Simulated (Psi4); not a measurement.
Br$_{3}$Ti (SMILES [Br][Ti]([Br])[Br]), doublet, at a GFN2-xTB geometry (such geometries of metal compounds can be far from the true shape) (the multiplicity is a formal guess).

Here is a job for Psi4.
```
memory 2 GB

molecule {
0 2
Ti   -0.27794159    0.25662649    0.50991671
Br   -1.66330598   -1.44719667   -0.34393249
Br    0.03283817    1.93019788   -1.11915696
Br    1.80517395   -0.64430929    1.14257038
}

set {
  basis 6-31g**
  reference uks
}

energy('b3lyp')
print_variables()
```

Task: What is the computed nuclear repulsion energy (Psi4 with B3LYP/6-31G**)?

Result: 1022.8862 Eh

Task: Estimate the number of basis functions that B3LYP/6-31G** returns for this input.

Result: 144

Task: Predict the total energy from B3LYP/6-31G**.

Result: -8570.854346 Ha

Task: Estimate the <S^2> that B3LYP/6-31G** returns for this input.

Result: 0.756

Task: What is the computed dipole moment (B3LYP/6-31G**)?

Result: 2.70 D

These values belong to the state on which the SCF converged, which isn't shown to be the lowest.
